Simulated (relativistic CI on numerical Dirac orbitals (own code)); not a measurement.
# Line list: Electric-dipole lines, Rf⁶⁴⁺

Calculated at this level of theory: Dirac-Coulomb-Breit CI, orbitals from a KLI potential per configuration, model QED (radiative potential, 1s self-energy scaled to tabulated hydrogen-like ionisation energies), unscaled Slater integrals (own radial code, finite nucleus).

Configurations in the expansion (outside the closed core [Ar] 3d10): 4s2 4p6 4d4, 4s2 4p6 4d3 4f, 4s2 4p5 4d5, 4s 4p6 4d5, 4s 4p6 4d4 4f, 4s2 4p6 4d2 4f 5s, 4s2 4p6 4d3 5s, 4s2 4p6 4d3 5p, 4s2 4p6 4d3 5d, 4s2 4p6 4d2 5s 5p, 4s2 4p6 4d3 5g, 4p6 4d6, 4p5 4d7, 4s2 4p6 4d2 5s2, 4s2 4p6 4d 4f 5s2, 4s 4p6 4d2 4f 5s2, 4s2 4p6 4d 5s2 5p. Double excitations out of closed p, d and f shells are left out; levels of such configurations are missing from the list, as are those of other unlisted configurations, and high levels can miss mixing partners.

```
λ vac (Å)                  Lower                       Upper   A (s⁻¹)  E lower (eV)  E upper (eV)
   25.476   4s2 4p6 4d4 1G_4 [3]  4s2 4p6 4d3 4f 3H°_4 [138]  4.86e+12       111.096       597.767
   25.493   4s2 4p6 4d4 5D_1 [2]  4s2 4p6 4d3 4f 3P°_1 [127]  2.74e+12       102.780       589.118
   25.512   4s2 4p6 4d4 5D_1 [2]  4s2 4p6 4d3 4f 3P°_2 [126]  2.57e+12       102.780       588.754
   25.515   4s2 4p6 4d4 5D_2 [4]  4s2 4p6 4d3 4f 3F°_3 [141]  3.30e+12       113.723       599.643
   25.527   4s2 4p6 4d4 3P_0 [1]   4s2 4p6 4d3 4f 3D°_1 [46]  1.03e+13         0.000       485.690
   25.554   4s2 4p6 4d4 5D_1 [2]  4s2 4p6 4d3 4f 3D°_2 [124]  1.70e+12       102.780       587.967
   25.567   4s2 4p6 4d4 5D_1 [2]  4s2 4p6 4d3 4f 3P°_0 [122]  9.15e+12       102.780       587.720
   25.591   4s2 4p6 4d4 5D_2 [4]  4s2 4p6 4d3 4f 3D°_2 [139]  4.47e+12       113.723       598.208
   25.612   4s2 4p6 4d4 3F_3 [5]  4s2 4p6 4d3 4f 3F°_3 [141]  6.41e+12       115.559       599.643
   25.648   4s2 4p6 4d4 5D_1 [2]  4s2 4p6 4d3 4f 5P°_1 [119]  7.58e+12       102.780       586.183
   25.688   4s2 4p6 4d4 3F_3 [5]  4s2 4p6 4d3 4f 3D°_2 [139]  2.24e+12       115.559       598.208
   25.712   4s2 4p6 4d4 3F_3 [5]  4s2 4p6 4d3 4f 3H°_4 [138]  5.36e+12       115.559       597.767
   25.725   4s2 4p6 4d4 5D_2 [4]  4s2 4p6 4d3 4f 3D°_1 [134]  8.86e+12       113.723       595.684
   25.876   4s2 4p6 4d4 1G_4 [3]  4s2 4p6 4d3 4f 3H°_5 [130]  3.64e+12       111.096       590.238
   25.885   4s2 4p6 4d4 1G_4 [3]  4s2 4p6 4d3 4f 1G°_4 [129]  2.73e+12       111.096       590.083
   25.913   4s2 4p6 4d4 1G_4 [3]  4s2 4p6 4d3 4f 1H°_5 [128]  4.41e+12       111.096       589.568
   26.000   4s2 4p6 4d4 5D_2 [4]  4s2 4p6 4d3 4f 3D°_3 [131]  1.36e+12       113.723       590.583
   26.002   4s2 4p6 4d4 1G_4 [3]  4s2 4p6 4d3 4f 3G°_4 [123]  1.64e+12       111.096       587.914
   26.016   4s2 4p6 4d4 1G_4 [3]  4s2 4p6 4d3 4f 3G°_3 [121]  1.40e+12       111.096       587.662
   26.111   4s2 4p6 4d4 1G_4 [3]  4s2 4p6 4d3 4f 3F°_4 [118]  5.75e+11       111.096       585.930
   26.128   4s2 4p6 4d4 3F_3 [5]  4s2 4p6 4d3 4f 1G°_4 [129]  7.58e+11       115.559       590.083
   26.160   4s2 4p6 4d4 5D_2 [4]  4s2 4p6 4d3 4f 3G°_3 [121]  1.74e+12       113.723       587.662
   26.201   4s2 4p6 4d4 3F_3 [5]  4s2 4p6 4d3 4f 3P°_2 [126]  2.55e+12       115.559       588.754
   26.248   4s2 4p6 4d4 3F_3 [5]  4s2 4p6 4d3 4f 3G°_4 [123]  8.72e+11       115.559       587.914
   26.262   4s2 4p6 4d4 3F_3 [5]  4s2 4p6 4d3 4f 3G°_3 [121]  9.48e+11       115.559       587.662
   26.359   4s2 4p6 4d4 3F_3 [5]  4s2 4p6 4d3 4f 3F°_4 [118]  1.28e+12       115.559       585.930
   26.372   4s2 4p6 4d4 5D_2 [4]  4s2 4p6 4d3 4f 3D°_3 [116]  8.75e+11       113.723       583.867
   27.422   4s2 4p6 4d4 5D_1 [2]   4s2 4p6 4d3 4f 3P°_2 [93]  1.76e+12       102.780       554.912
   27.434   4s2 4p6 4d4 1G_4 [3]   4s2 4p6 4d3 4f 3G°_3 [96]  8.40e+11       111.096       563.033
   27.829   4s2 4p6 4d4 1G_4 [3]   4s2 4p6 4d3 4f 3G°_3 [94]  1.52e+12       111.096       556.619
   29.067  4s2 4p6 4d4 3H_5 [10]     4s2 4p5 4d5 3G°_5 [200]  6.05e+11       217.355       643.906
   29.224  4s2 4p6 4d4 1I_6 [11]     4s2 4p5 4d5 3G°_5 [200]  1.78e+12       219.657       643.906
   29.333  4s2 4p6 4d4 3H_5 [10]     4s2 4p5 4d5 3G°_4 [195]  1.65e+12       217.355       640.038
   29.782   4s2 4p6 4d4 3H_4 [8]     4s2 4p5 4d5 3F°_3 [185]  8.36e+11       213.762       630.064
   30.034   4s2 4p6 4d4 1G_4 [3]      4s2 4p5 4d5 3F°_3 [75]  5.43e+11       111.096       523.907
   30.060   4s2 4p6 4d4 3F_3 [5]      4s2 4p5 4d5 3D°_2 [78]  8.94e+11       115.559       528.010
   30.269  4s2 4p6 4d4 1I_6 [11]     4s2 4p5 4d5 3H°_6 [184]  5.07e+11       219.657       629.260
   30.359  4s2 4p6 4d4 3H_5 [10]     4s2 4p5 4d5 3H°_5 [177]  5.92e+11       217.355       625.747
   30.469   4s2 4p6 4d4 1G_4 [3]      4s2 4p5 4d5 3F°_4 [70]  4.61e+11       111.096       518.011
   30.469   4s2 4p6 4d4 3H_4 [8]     4s2 4p5 4d5 3H°_4 [169]  5.92e+11       213.762       620.674
   31.046   4s2 4p6 4d4 5D_2 [6]     4s2 4p5 4d5 5F°_3 [154]  1.23e+12       210.908       610.267
   31.101   4s2 4p6 4d4 3H_4 [8]     4s2 4p5 4d5 3H°_5 [157]  5.13e+11       213.762       612.415
   31.428  4s2 4p6 4d4 1I_6 [11]     4s2 4p5 4d5 3I°_7 [162]  5.83e+11       219.657       614.158
   31.641  4s2 4p6 4d4 3H_5 [10]     4s2 4p5 4d5 3H°_6 [152]  4.51e+11       217.355       609.200
   33.630  4s2 4p6 4d4 1I_6 [11]  4s2 4p6 4d3 4f 3K°_7 [125]  3.91e+11       219.657       588.327
```

Terms are leading LS components. Brackets give the number of a level in order of energy, since labels repeat. The list gives strong lines, with weight on those to low levels, without lines whose two gauges differ by over a factor of 2.5, among the lowest 200 of 2363 levels, so that lines to higher ones, which can be the strongest, are missing. Levels whose partners in the same complex of configurations lie outside the list can be far off, and so can their lines. Rates are taken at the computed energies, electric ones in the length gauge.

At this charge energies of transitions that change n are usually good to better than 1 %, and those within a shell (Δn = 0) to a few per cent.

LS names give the leading component of a level, which can be under half, so a name can repeat, a term be missing and a line seem to break the LS rules.

The run behind this took 2.8 s on one thread of Arm Neoverse N1. The host was shared with other jobs.
